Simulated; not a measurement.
Geometry optimisation of C₈H₂₁N₃Sn⁺, that is Sn(vinyl)(NHEt)3 with one electron fewer.

```yaml
crystal:
  periodic: [false, false, false]
  atoms:
    - {symbol: Sn, position_ang: [-0.014887, 0.024178, 0.079830]}
    - {symbol: C, position_ang: [-0.312671, 0.036704, 2.215884]}
    - {symbol: C, position_ang: [0.742672, -0.124088, 3.037041]}
    - {symbol: H, position_ang: [-1.326856, 0.165783, 2.635192]}
    - {symbol: H, position_ang: [1.765060, -0.260453, 2.641292]}
    - {symbol: H, position_ang: [0.633245, -0.129494, 4.137665]}
    - {symbol: N, position_ang: [2.028003, 0.254488, -0.132902]}
    - {symbol: C, position_ang: [2.656990, -0.081438, -1.405875]}
    - {symbol: C, position_ang: [2.432906, 0.921040, -2.544297]}
    - {symbol: H, position_ang: [2.363193, 1.155663, 0.230608]}
    - {symbol: H, position_ang: [3.753419, -0.210975, -1.244058]}
    - {symbol: H, position_ang: [2.271797, -1.075694, -1.719495]}
    - {symbol: H, position_ang: [1.355239, 0.985324, -2.809248]}
    - {symbol: H, position_ang: [2.984878, 0.629343, -3.462956]}
    - {symbol: H, position_ang: [2.772652, 1.939293, -2.257200]}
    - {symbol: N, position_ang: [-1.251644, 1.338377, -0.952200]}
    - {symbol: C, position_ang: [-2.276294, 2.078705, -0.222564]}
    - {symbol: C, position_ang: [-1.778099, 3.217866, 0.676225]}
    - {symbol: H, position_ang: [-0.699013, 1.969107, -1.548035]}
    - {symbol: H, position_ang: [-3.011301, 2.491741, -0.954877]}
    - {symbol: H, position_ang: [-2.862014, 1.356118, 0.390813]}
    - {symbol: H, position_ang: [-1.100431, 2.832825, 1.468450]}
    - {symbol: H, position_ang: [-2.618237, 3.748955, 1.172535]}
    - {symbol: H, position_ang: [-1.209643, 3.967495, 0.084749]}
    - {symbol: N, position_ang: [-0.328477, -1.757058, -0.909794]}
    - {symbol: C, position_ang: [-0.197645, -3.034017, -0.218394]}
    - {symbol: C, position_ang: [-1.337659, -3.395644, 0.741730]}
    - {symbol: H, position_ang: [-1.193968, -1.704015, -1.461798]}
    - {symbol: H, position_ang: [-0.093628, -3.845464, -0.978309]}
    - {symbol: H, position_ang: [0.766845, -3.033308, 0.337210]}
    - {symbol: H, position_ang: [-1.414117, -2.652727, 1.564116]}
    - {symbol: H, position_ang: [-1.187563, -4.396539, 1.199575]}
    - {symbol: H, position_ang: [-2.312723, -3.412081, 0.209097]}
basis:
  gaussian: {orbitals: def2-SVP}
total_charge: 1
magnetization: {spin_polarized: true, initial_magnetization: 1}
hamiltonian: {xc: pbe, dispersion: d4}
scf: {lower_state_search: "off"}
output: {orbitals: {seedname: orbitals}}
relax: {f_tol: 0.03, max_steps: 70}
```

```sh
$ dft run in.yaml --threads 2 --pin off --events-out ev --progress --plain --max-ram 32768MiB --backend cuda --devices 0, --max-vram 18GiB
```

Output, abridged:

```
Functional definition: PBE
mean field -18904.95483546 eV, -694.7442759644 hartree, gradient 2.3e-6 eV, S^2 0.754000; 0 other end points of the search recorded, 0 dependent functions left out
relax step   1: F+E_penalty+E_count = -18905.81214336 eV  Δ(F+E_penalty+E_count) = +0.000e0 eV  max|allowed force component| = 9.224e-1 eV/Å  Δτ_max = 0.0000 Å  (53 SCF iters, accepted)
mean field -18905.10182292 eV, -694.7496776541 hartree, gradient 2.3e-6 eV, S^2 0.754280; 0 other end points of the search recorded, 0 dependent functions left out
relax step   2: F+E_penalty+E_count = -18905.94227786 eV  Δ(F+E_penalty+E_count) = -1.301e-1 eV  max|allowed force component| = 5.930e-1 eV/Å  Δτ_max = 0.1334 Å  (32 SCF iters, accepted)
mean field -18905.12585079 eV, -694.7505606619 hartree, gradient 1.9e-6 eV, S^2 0.754259; 0 other end points of the search recorded, 0 dependent functions left out
relax step   3: F+E_penalty+E_count = -18905.96313268 eV  Δ(F+E_penalty+E_count) = -2.085e-2 eV  max|allowed force component| = 5.879e-1 eV/Å  Δτ_max = 0.1909 Å  (31 SCF iters, accepted)
mean field -18905.16097012 eV, -694.7518512735 hartree, gradient 2.5e-6 eV, S^2 0.754206; 0 other end points of the search recorded, 0 dependent functions left out
relax step   4: F+E_penalty+E_count = -18905.99767803 eV  Δ(F+E_penalty+E_count) = -3.455e-2 eV  max|allowed force component| = 4.909e-1 eV/Å  Δτ_max = 0.0625 Å  (26 SCF iters, accepted)
mean field -18905.18491006 eV, -694.7527310502 hartree, gradient 3.0e-6 eV, S^2 0.754020; 0 other end points of the search recorded, 0 dependent functions left out
relax step   5: F+E_penalty+E_count = -18906.02029777 eV  Δ(F+E_penalty+E_count) = -2.262e-2 eV  max|allowed force component| = 2.045e-1 eV/Å  Δτ_max = 0.2000 Å  (31 SCF iters, accepted)
mean field -18905.20928855 eV, -694.7536269432 hartree, gradient 2.1e-6 eV, S^2 0.754030; 0 other end points of the search recorded, 0 dependent functions left out
relax step   6: F+E_penalty+E_count = -18906.04094737 eV  Δ(F+E_penalty+E_count) = -2.065e-2 eV  max|allowed force component| = 1.652e-1 eV/Å  Δτ_max = 0.1028 Å  (31 SCF iters, accepted)
mean field -18905.22362049 eV, -694.7541536324 hartree, gradient 2.1e-6 eV, S^2 0.754128; 0 other end points of the search recorded, 0 dependent functions left out
relax step   7: F+E_penalty+E_count = -18906.05204213 eV  Δ(F+E_penalty+E_count) = -1.109e-2 eV  max|allowed force component| = 1.752e-1 eV/Å  Δτ_max = 0.1059 Å  (30 SCF iters, accepted)
mean field -18905.23264911 eV, -694.7544854278 hartree, gradient 2.9e-6 eV, S^2 0.754190; 0 other end points of the search recorded, 0 dependent functions left out
relax step   8: F+E_penalty+E_count = -18906.06012356 eV  Δ(F+E_penalty+E_count) = -8.081e-3 eV  max|allowed force component| = 1.753e-1 eV/Å  Δτ_max = 0.0807 Å  (26 SCF iters, accepted)
mean field -18905.24032007 eV, -694.7547673304 hartree, gradient 1.5e-6 eV, S^2 0.754250; 0 other end points of the search recorded, 0 dependent functions left out
relax step   9: F+E_penalty+E_count = -18906.06827186 eV  Δ(F+E_penalty+E_count) = -8.148e-3 eV  max|allowed force component| = 1.741e-1 eV/Å  Δτ_max = 0.0837 Å  (26 SCF iters, accepted)
mean field -18905.24713001 eV, -694.7550175911 hartree, gradient 2.3e-6 eV, S^2 0.754261; 0 other end points of the search recorded, 0 dependent functions left out
relax step  10: F+E_penalty+E_count = -18906.07579265 eV  Δ(F+E_penalty+E_count) = -7.521e-3 eV  max|allowed force component| = 1.213e-1 eV/Å  Δτ_max = 0.0799 Å  (27 SCF iters, accepted)
mean field -18905.25044265 eV, -694.7551393285 hartree, gradient 3.0e-6 eV, S^2 0.754266; 0 other end points of the search recorded, 0 dependent functions left out
relax step  11: F+E_penalty+E_count = -18906.07866494 eV  Δ(F+E_penalty+E_count) = -2.872e-3 eV  max|allowed force component| = 1.760e-1 eV/Å  Δτ_max = 0.1025 Å  (28 SCF iters, accepted)
mean field -18905.24954396 eV, -694.7551063022 hartree, gradient 2.3e-6 eV, S^2 0.754285; 0 other end points of the search recorded, 0 dependent functions left out
relax step  12: F+E_penalty+E_count = -18906.07671206 eV  Δ(F+E_penalty+E_count) = +1.953e-3 eV  max|allowed force component| = 3.461e-1 eV/Å  Δτ_max = 0.1284 Å  (29 SCF iters, rejected (line search))
mean field -18905.25683725 eV, -694.7553743256 hartree, gradient 1.7e-6 eV, S^2 0.754274; 0 other end points of the search recorded, 0 dependent functions left out
relax step  13: F+E_penalty+E_count = -18906.08445349 eV  Δ(F+E_penalty+E_count) = -5.789e-3 eV  max|allowed force component| = 1.081e-1 eV/Å  Δτ_max = 0.0622 Å  (27 SCF iters, accepted)
mean field -18905.25914080 eV, -694.7554589793 hartree, gradient 1.6e-6 eV, S^2 0.754274; 0 other end points of the search recorded, 0 dependent functions left out
relax step  14: F+E_penalty+E_count = -18906.08639898 eV  Δ(F+E_penalty+E_count) = -1.945e-3 eV  max|allowed force component| = 1.049e-1 eV/Å  Δτ_max = 0.0557 Å  (27 SCF iters, accepted)
mean field -18905.26154184 eV, -694.7555472162 hartree, gradient 2.7e-6 eV, S^2 0.754281; 0 other end points of the search recorded, 0 dependent functions left out
relax step  15: F+E_penalty+E_count = -18906.08837195 eV  Δ(F+E_penalty+E_count) = -1.973e-3 eV  max|allowed force component| = 7.835e-2 eV/Å  Δτ_max = 0.0754 Å  (30 SCF iters, accepted)
mean field -18905.26368444 eV, -694.7556259551 hartree, gradient 2.5e-6 eV, S^2 0.754292; 0 other end points of the search recorded, 0 dependent functions left out
relax step  16: F+E_penalty+E_count = -18906.09013406 eV  Δ(F+E_penalty+E_count) = -1.762e-3 eV  max|allowed force component| = 1.209e-1 eV/Å  Δτ_max = 0.0936 Å  (31 SCF iters, accepted)
mean field -18905.26492833 eV, -694.7556716674 hartree, gradient 1.5e-6 eV, S^2 0.754303; 0 other end points of the search recorded, 0 dependent functions left out
relax step  17: F+E_penalty+E_count = -18906.09142926 eV  Δ(F+E_penalty+E_count) = -1.295e-3 eV  max|allowed force component| = 1.221e-1 eV/Å  Δτ_max = 0.0447 Å  (28 SCF iters, accepted)
mean field -18905.26740521 eV, -694.7557626909 hartree, gradient 2.8e-6 eV, S^2 0.754333; 0 other end points of the search recorded, 0 dependent functions left out
relax step  18: F+E_penalty+E_count = -18906.09409743 eV  Δ(F+E_penalty+E_count) = -2.668e-3 eV  max|allowed force component| = 1.169e-1 eV/Å  Δτ_max = 0.1149 Å  (29 SCF iters, accepted)
mean field -18905.26848771 eV, -694.7558024721 hartree, gradient 2.0e-6 eV, S^2 0.754377; 0 other end points of the search recorded, 0 dependent functions left out
relax step  19: F+E_penalty+E_count = -18906.09567384 eV  Δ(F+E_penalty+E_count) = -1.576e-3 eV  max|allowed force component| = 1.624e-1 eV/Å  Δτ_max = 0.1362 Å  (31 SCF iters, accepted)
mean field -18905.26070705 eV, -694.7555165380 hartree, gradient 1.9e-6 eV, S^2 0.754418; 0 other end points of the search recorded, 0 dependent functions left out
relax step  20: F+E_penalty+E_count = -18906.08844045 eV  Δ(F+E_penalty+E_count) = +7.233e-3 eV  max|allowed force component| = 3.258e-1 eV/Å  Δτ_max = 0.1494 Å  (30 SCF iters, rejected (line search))
mean field -18905.27055367 eV, -694.7558783946 hartree, gradient 2.0e-6 eV, S^2 0.754389; 0 other end points of the search recorded, 0 dependent functions left out
relax step  21: F+E_penalty+E_count = -18906.09839183 eV  Δ(F+E_penalty+E_count) = -2.718e-3 eV  max|allowed force component| = 1.336e-1 eV/Å  Δτ_max = 0.0735 Å  (30 SCF iters, accepted)
mean field -18905.27157844 eV, -694.7559160543 hartree, gradient 2.4e-6 eV, S^2 0.754430; 0 other end points of the search recorded, 0 dependent functions left out
relax step  22: F+E_penalty+E_count = -18906.09993967 eV  Δ(F+E_penalty+E_count) = -1.548e-3 eV  max|allowed force component| = 1.041e-1 eV/Å  Δτ_max = 0.0976 Å  (31 SCF iters, accepted)
mean field -18905.27369379 eV, -694.7559937920 hartree, gradient 2.1e-6 eV, S^2 0.754482; 0 other end points of the search recorded, 0 dependent functions left out
relax step  23: F+E_penalty+E_count = -18906.10289495 eV  Δ(F+E_penalty+E_count) = -2.955e-3 eV  max|allowed force component| = 1.129e-1 eV/Å  Δτ_max = 0.1497 Å  (30 SCF iters, accepted)
mean field -18905.27475895 eV, -694.7560329360 hartree, gradient 1.6e-6 eV, S^2 0.754499; 0 other end points of the search recorded, 0 dependent functions left out
relax step  24: F+E_penalty+E_count = -18906.10450691 eV  Δ(F+E_penalty+E_count) = -1.612e-3 eV  max|allowed force component| = 1.122e-1 eV/Å  Δτ_max = 0.0535 Å  (27 SCF iters, accepted)
mean field -18905.27617766 eV, -694.7560850725 hartree, gradient 2.4e-6 eV, S^2 0.754536; 0 other end points of the search recorded, 0 dependent functions left out
relax step  25: F+E_penalty+E_count = -18906.10723227 eV  Δ(F+E_penalty+E_count) = -2.725e-3 eV  max|allowed force component| = 9.253e-2 eV/Å  Δτ_max = 0.1027 Å  (30 SCF iters, accepted)
mean field -18905.27642288 eV, -694.7560940843 hartree, gradient 2.9e-6 eV, S^2 0.754594; 0 other end points of the search recorded, 0 dependent functions left out
relax step  26: F+E_penalty+E_count = -18906.10934008 eV  Δ(F+E_penalty+E_count) = -2.108e-3 eV  max|allowed force component| = 1.151e-1 eV/Å  Δτ_max = 0.1377 Å  (30 SCF iters, accepted)
mean field -18905.27663054 eV, -694.7561017155 hartree, gradient 1.9e-6 eV, S^2 0.754621; 0 other end points of the search recorded, 0 dependent functions left out
relax step  27: F+E_penalty+E_count = -18906.11054596 eV  Δ(F+E_penalty+E_count) = -1.206e-3 eV  max|allowed force component| = 8.692e-2 eV/Å  Δτ_max = 0.0615 Å  (30 SCF iters, accepted)
mean field -18905.27577043 eV, -694.7560701073 hartree, gradient 2.7e-6 eV, S^2 0.754668; 0 other end points of the search recorded, 0 dependent functions left out
relax step  28: F+E_penalty+E_count = -18906.11222633 eV  Δ(F+E_penalty+E_count) = -1.680e-3 eV  max|allowed force component| = 9.031e-2 eV/Å  Δτ_max = 0.1066 Å  (31 SCF iters, accepted)
mean field -18905.26991858 eV, -694.7558550555 hartree, gradient 1.3e-6 eV, S^2 0.754753; 0 other end points of the search recorded, 0 dependent functions left out
relax step  29: F+E_penalty+E_count = -18906.11040342 eV  Δ(F+E_penalty+E_count) = +1.823e-3 eV  max|allowed force component| = 1.076e-1 eV/Å  Δτ_max = 0.1445 Å  (32 SCF iters, rejected (line search))
mean field -18905.27471882 eV, -694.7560314612 hartree, gradient 3.0e-6 eV, S^2 0.754711; 0 other end points of the search recorded, 0 dependent functions left out
relax step  30: F+E_penalty+E_count = -18906.11346433 eV  Δ(F+E_penalty+E_count) = -1.238e-3 eV  max|allowed force component| = 6.250e-2 eV/Å  Δτ_max = 0.0712 Å  (30 SCF iters, accepted)
mean field -18905.26629503 eV, -694.7557218925 hartree, gradient 2.8e-6 eV, S^2 0.754762; 0 other end points of the search recorded, 0 dependent functions left out
relax step  31: F+E_penalty+E_count = -18906.10837500 eV  Δ(F+E_penalty+E_count) = +5.089e-3 eV  max|allowed force component| = 2.958e-1 eV/Å  Δτ_max = 0.0980 Å  (31 SCF iters, rejected (line search))
mean field -18905.27394060 eV, -694.7560028623 hartree, gradient 1.8e-6 eV, S^2 0.754729; 0 other end points of the search recorded, 0 dependent functions left out
relax step  32: F+E_penalty+E_count = -18906.11406803 eV  Δ(F+E_penalty+E_count) = -6.037e-4 eV  max|allowed force component| = 2.696e-2 eV/Å  Δτ_max = 0.0386 Å  (30 SCF iters, accepted)
Total energy: -18906.11413344 eV, -694.7868793795 hartree
Atom 0 at    -0.273885    -0.414799     0.468517 Å, force     0.002088     0.001087     0.001433 eV/Å
Atom 1 at    -0.398070    -0.386119     2.592395 Å, force    -0.009790     0.013340     0.007196 eV/Å
Atom 2 at     0.703173    -0.183077     3.337319 Å, force     0.000598    -0.001485     0.008322 eV/Å
Atom 3 at    -1.386182    -0.567123     3.048457 Å, force     0.009924    -0.008575    -0.002311 eV/Å
Atom 4 at     1.702289    -0.013277     2.900852 Å, force    -0.006053    -0.006941     0.003507 eV/Å
Atom 5 at     0.646809    -0.183119     4.440820 Å, force    -0.000061     0.004696    -0.016574 eV/Å
Atom 6 at     1.566840     0.496109    -0.032410 Å, force     0.002585    -0.001677    -0.002960 eV/Å
Atom 7 at     2.234733     0.274963    -1.293784 Å, force     0.001741    -0.003158     0.002191 eV/Å
Atom 8 at     2.201955     1.474915    -2.244982 Å, force     0.000712     0.002765    -0.002503 eV/Å
Atom 9 at     1.814157     1.392058     0.412807 Å, force    -0.001177    -0.000195     0.000575 eV/Å
Atom 10 at     3.303089     0.018254    -1.073646 Å, force    -0.001596     0.000305    -0.000738 eV/Å
Atom 11 at     1.799961    -0.637279    -1.757046 Å, force    -0.000850     0.001800    -0.000892 eV/Å
Atom 12 at     1.157148     1.725200    -2.521646 Å, force     0.002027    -0.001312    -0.001313 eV/Å
Atom 13 at     2.763276     1.245583    -3.171928 Å, force    -0.000885    -0.000415     0.001567 eV/Å
Atom 14 at     2.661931     2.375175    -1.787691 Å, force    -0.000971    -0.001847     0.000223 eV/Å
Atom 15 at    -1.460085     1.038968    -0.451785 Å, force    -0.005797     0.018775     0.003483 eV/Å
Atom 16 at    -1.855013     2.303772     0.138626 Å, force    -0.001770    -0.026957    -0.001852 eV/Å
Atom 17 at    -1.074189     3.513812    -0.385999 Å, force     0.005098     0.017710     0.000857 eV/Å
Atom 18 at    -1.474531     1.052532    -1.481750 Å, force    -0.000109    -0.001796     0.003417 eV/Å
Atom 19 at    -2.941945     2.456694    -0.074796 Å, force     0.006851     0.003485    -0.000193 eV/Å
Atom 20 at    -1.768983     2.227347     1.243206 Å, force     0.000875     0.002435    -0.006512 eV/Å
Atom 21 at     0.005423     3.419056    -0.149221 Å, force    -0.007754    -0.000953     0.001456 eV/Å
Atom 22 at    -1.453421     4.446705     0.076521 Å, force     0.003219    -0.010593    -0.005279 eV/Å
Atom 23 at    -1.178009     3.617141    -1.485804 Å, force    -0.000743    -0.001205     0.006632 eV/Å
Atom 24 at    -0.244895    -2.015659    -0.799382 Å, force    -0.011947    -0.004165    -0.008455 eV/Å
Atom 25 at    -0.166256    -3.376219    -0.242643 Å, force    -0.000226     0.003751     0.002221 eV/Å
Atom 26 at    -1.424133    -3.871203     0.469428 Å, force     0.001408    -0.001575    -0.001793 eV/Å
Atom 27 at    -0.991202    -1.945918    -1.506328 Å, force     0.011760    -0.002307     0.013156 eV/Å
Atom 28 at     0.083491    -4.056209    -1.087165 Å, force    -0.001743     0.001926     0.003525 eV/Å
Atom 29 at     0.708128    -3.422015     0.442020 Å, force    -0.006859     0.001211    -0.006673 eV/Å
Atom 30 at    -1.659757    -3.239484     1.354128 Å, force     0.002990    -0.002838    -0.004124 eV/Å
Atom 31 at    -1.297609    -4.912447     0.829501 Å, force    -0.000908     0.006588    -0.003522 eV/Å
Atom 32 at    -2.304211    -3.854326    -0.206583 Å, force     0.007364    -0.001880     0.005932 eV/Å
Dipole moment:     0.012944     0.395059    -0.049667 e Å
Checks for a lower state left out: stability, starts, cluster_reference, orbital_swaps, neighbouring_geometries, increment
```

Run time 79 s (2 threads of AMD EPYC 7R13 on a shared host and a share (18 GiB) of an NVIDIA H100 80GB HBM3), peak host memory 0.95 GiB.

In the def2 sets Sn takes a core potential; there is no spin–orbit coupling. The relaxation made no stability test and no search for a lower SCF solution.
